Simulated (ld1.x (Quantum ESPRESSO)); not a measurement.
**Pseudopotential generation for tantalum: PAW, LDA (PZ), scalar-relativistic.**

ld1.x (Quantum ESPRESSO) 7.5 was run on this input:

```
&input
   title='Ta', zed=73., rel=1, dft='PZ', iswitch=3,
   config='[Xe] 4f14 5d3.5 5f-2 6s1.5 6p0',
   nld=4, rlderiv=3.25, eminld=-7.0, emaxld=5.0, deld=0.02
 /
 &inputp
   pseudotype=3, lpaw=.true., tm=.true., lloc=-1, rcloc=1.60,
   nlcc=.true., new_core_ps=.true., rcore=1.60,
   which_augfun='PSQ', rmatch_augfun=1.80,
   file_pseudopw='Ta.UPF', file_wfcaegen='ae.wfc', file_wfcncgen='nc.wfc', file_beta='beta', file_chi='chi', file_wfcusgen='us.wfc'
 /
8
5S  1  0   2.00   0.00  1.85  2.10  0.0
6S  2  0   1.50   0.00  1.85  2.10  0.0
5P  2  1   6.00   0.00  2.00  2.55  0.0
6P  3  1   0.00   0.00  2.00  2.55  0.0
5D  3  2   3.50   0.00  2.15  3.00  0.0
5D  3  2   0.00   0.90  2.15  3.00  0.0
5F  4  3  -2.00   0.05  1.95  2.60  0.0
5F  4  3  -2.00   2.70  1.95  2.60  0.0
 &test
   configts(1)='5s2 5p6 5d3.5 6s1.5 6p0'
 /
```

Command:

```bash
ld1.x < Ta.in > Ta.out
```

The program printed (shortened: banner, matrices, multipoles, cross overlaps and the repeated all-electron block are left out):

```
Program LD1 v.7.5
     --------------------------- All-electron run ----------------------------

     Ta
     scalar relativistic calculation

     atomic number is 73.00
     dft =PZ   lsd =0 sic =0 latt =0  beta=0.20 tr2=1.0E-14
     Exchange-correlation= PZ
                           (   1   1   0   0   0   0   0)
     mesh =1273 r(mesh) = 100.43799 a.u. xmin = -7.00 dx = 0.01250
     1 Ry =  13.60569312 eV, c = 137.03599908

     n l     nl                  e(Ry)          e(Ha)          e(eV)
     1 0     1S 1( 2.00)     -4947.4780     -2473.7390    -67313.8680
     2 0     2S 1( 2.00)      -850.0586      -425.0293    -11565.6359
     2 1     2P 1( 6.00)      -745.2000      -372.6000    -10138.9620
     3 0     3S 1( 2.00)      -194.6447       -97.3223     -2648.2756
     3 1     3P 1( 6.00)      -163.4624       -81.7312     -2224.0190
     4 0     4S 1( 2.00)       -39.5827       -19.7913      -538.5495
     4 1     4P 1( 6.00)       -29.3491       -14.6746      -399.3150
     3 2     3D 1(10.00)      -127.0185       -63.5092     -1728.1741
     5 0     5S 1( 2.00)        -5.3137        -2.6568       -72.2963
     5 1     5P 1( 6.00)        -2.8463        -1.4231       -38.7257
     4 2     4D 1(10.00)       -16.2508        -8.1254      -221.1029
     4 3     4F 1(14.00)        -1.7662        -0.8831       -24.0304
     5 2     5D 1( 3.50)        -0.2405        -0.1202        -3.2717
     6 0     6S 1( 1.50)        -0.3950        -0.1975        -5.3746
     6 1     6P 1( 0.00)        -0.1020        -0.0510        -1.3872

     final scf error:  5.8E-15 reached in  28 iterations

     Etot =  -31190.625734 Ry,  -15595.312867 Ha, -424370.082054 eV

     Ekin =   34267.088392 Ry,   17133.544196 Ha,  466227.488875 eV
     Encl =  -77058.613212 Ry,  -38529.306606 Ha,-1048435.843852 eV
     Eh   =   12212.758380 Ry,    6106.379190 Ha,  166163.042699 eV
     Exc  =    -611.859293 Ry,    -305.929647 Ha,   -8324.769776 eV

     normalization and overlap integrals

     s(1S/1S) =  1.000000  <r> =   0.0187  <r2> =    0.0005  r(max) =   0.0116
     s(2S/2S) =  1.000000  <r> =   0.0790  <r2> =    0.0074  r(max) =   0.0670
     s(2P/2P) =  1.000000  <r> =   0.0706  <r2> =    0.0061  r(max) =   0.0549
     s(3S/3S) =  1.000000  <r> =   0.2050  <r2> =    0.0480  r(max) =   0.1891
     s(3P/3P) =  1.000000  <r> =   0.2050  <r2> =    0.0487  r(max) =   0.1868
     s(4S/4S) =  1.000000  <r> =   0.4590  <r2> =    0.2379  r(max) =   0.4315
     s(4P/4P) =  1.000000  <r> =   0.4880  <r2> =    0.2710  r(max) =   0.4480
     s(3D/3D) =  1.000000  <r> =   0.1857  <r2> =    0.0404  r(max) =   0.1510
     s(5S/5S) =  1.000000  <r> =   1.1003  <r2> =    1.3624  r(max) =   0.9847
     s(5P/5P) =  1.000000  <r> =   1.2971  <r2> =    1.9139  r(max) =   1.1298
     s(4D/4D) =  1.000000  <r> =   0.5233  <r2> =    0.3177  r(max) =   0.4593
     s(4F/4F) =  1.000000  <r> =   0.6397  <r2> =    0.5220  r(max) =   0.4424
     s(5D/5D) =  1.000000  <r> =   2.3171  <r2> =    6.6994  r(max) =   1.6033
     s(6S/6S) =  1.000000  <r> =   3.3256  <r2> =   12.6416  r(max) =   2.7789
     s(6P/6P) =  1.000000  <r> =   4.9696  <r2> =   28.8677  r(max) =   3.9434

     ------------------------ End of All-electron run ------------------------

     --------------------- Generating PAW atomic setup --------------------

      Generating local potential from pseudized AE potential:
      Matching radius rcloc =   1.6000

      Local pseudo, rcloc= 1.583 Estimated cut-off energy=     9.99 Ry

      Computing core charge for nlcc:

       r > 1.60 : true rho core
      Core charge pseudized with two Bessel functions
      Integrated core pseudo-charge :   4.01
      Wfc-us  5S rcutus= 2.085  Estimated cut-off energy=    13.24 Ry
      Wfc-us  6S rcutus= 2.085  Estimated cut-off energy=    26.99 Ry
      Wfc-us  5P rcutus= 2.546  Estimated cut-off energy=    13.67 Ry
      Wfc-us  6P rcutus= 2.546  Estimated cut-off energy=    25.64 Ry
      Wfc-us  5D rcutus= 3.033  Estimated cut-off energy=    12.67 Ry
      Wfc-us  5D rcutus= 3.033  Estimated cut-off energy=    23.26 Ry
      Wfc-us  5F rcutus= 2.610  Estimated cut-off energy=    20.53 Ry
      Wfc-us  5F rcutus= 2.610  Estimated cut-off energy=    24.50 Ry

     Required augmentation: PSQ   radius:    1.800000

     Q pseudized with Bessel functions
     Expected ecutrho=     171.8007 due to l1=  3   l2=  3

     Estimated PAW energy = -707.927650 Ryd

     ------------------- End of pseudopotential generation -------------------

     Computing logarithmic derivative in   3.24888
     Computing logarithmic derivative in   3.24888
     Computing the partial wave expansion
     R is outside the sphere for l=    0 j= 0.00
     R is outside the sphere for l=    0 j= 0.00
     R is outside the sphere for l=    1 j= 0.00
     R is outside the sphere for l=    1 j= 0.00
     R is outside the sphere for l=    2 j= 0.00
     R is outside the sphere for l=    2 j= 0.00
     R is outside the sphere for l=    3 j= 0.00
     R is outside the sphere for l=    3 j= 0.00

     ---------------------- Testing the pseudopotential ----------------------

     Ta
     scalar relativistic calculation

     atomic number is 73.00   valence charge is 13.00
     dft = SLA  PZ   NOGX NOGC   lsd =0 sic =0 latt =0  beta=0.20 tr2=1.0E-14
     mesh =1273 r(mesh) = 100.43799 xmin = -7.00 dx = 0.01250

     n l     nl             e AE (Ry)        e PS (Ry)    De AE-PS (Ry)
     1 0     5S   1( 2.00)       -5.31368       -5.31371        0.00004
     2 1     5P   1( 6.00)       -2.84628       -2.84631        0.00003
     3 2     5D   1( 3.50)       -0.24047       -0.24047        0.00001
     2 0     6S   1( 1.50)       -0.39502       -0.39502       -0.00000
     3 1     6P   1( 0.00)       -0.10196       -0.10196        0.00000

     eps = 2.8E-15  iter =  9

     Etot =  -31190.625734 Ry,  -15595.312867 Ha, -424370.082054 eV
     Etotps =  -707.927647 Ry,    -353.963823 Ha,   -9631.846318 eV

     Ekin =     227.938391 Ry,     113.969195 Ha,    3101.259797 eV
     Encl =    -414.991018 Ry,    -207.495509 Ha,   -5646.240446 eV
     Ehrt =      90.984103 Ry,      45.492051 Ha,    1237.901784 eV
     Ecxc =    -611.859122 Ry,    -305.929561 Ha,   -8324.767453 eV
     (Ecc =      -4.662993 Ry,      -2.331497 Ha,     -63.443252 eV)

     ---------------------- End of pseudopotential test ----------------------
```

The ghost test of this file was not conclusive. Its overlap operator is not positive definite in a basis up to 400 Ry (lowest eigenvalue p -0.55, d -4.60), so the file is unfit for use: the generalised eigenproblem breaks down once the basis is large enough, and its test numbers describe a broken file.

Generation and configuration tests took about 1.2 s on one core of a shared server CPU.

Transferability test of the new file with ld1.x, input:

```
&input
   title='Ta', zed=73., rel=1, dft='PZ', iswitch=2,
   config='[Xe] 4f14 5d3.5 5f-2 6s1.5 6p0'
 /
 &test
   file_pseudo='Ta.UPF', nconf=10,
   configts(1)='5s2 5p6 5d3.5 6s1.5 6p0',
   configts(2)='5s2 5p6 5d3 6s2 6p0',
   configts(3)='5s2 5p6 5d3 6s1 6p0',
   configts(4)='5s2 5p6 5d3 6s0 6p0',
   configts(5)='5s2 5p6 5d2 6s2 6p0',
   configts(6)='5s1 5p6 5d3 6s2 6p0',
   configts(7)='5s2 5p6 5d3 6s1.5 6p0',
   configts(8)='5s2 5p6 5d3 6s0 6p2',
   configts(9)='5s2 5p6 5d3.5 6s1.5 6p0', lsdts(9)=1,
   configts(10)='5s2 5p6 5d3 6s2 6p0', lsdts(10)=1
 /
```

```bash
ld1.x < Ta.test.in > Ta.test.out
```

Pseudopotential blocks of its output, shortened (energy terms left out):

```
     ---------------------- Testing the pseudopotential ----------------------

     n l     nl             e AE (Ry)        e PS (Ry)    De AE-PS (Ry)
     1 0     5S   1( 2.00)       -5.31368       -5.31371        0.00004
     2 1     5P   1( 6.00)       -2.84628       -2.84631        0.00003
     3 2     5D   1( 3.50)       -0.24047       -0.24047        0.00001
     2 0     6S   1( 1.50)       -0.39502       -0.39502       -0.00000
     3 1     6P   1( 0.00)       -0.10196       -0.10196        0.00000

     eps = 3.0E-15  iter =  9

     Etot =  -31190.625734 Ry,  -15595.312867 Ha, -424370.082054 eV
     Etotps =  -707.927647 Ry,    -353.963823 Ha,   -9631.846318 eV

     ---------------------- End of pseudopotential test ----------------------
```

The test run then stopped with an error in new_paw_hamiltonian: “negative rho”.
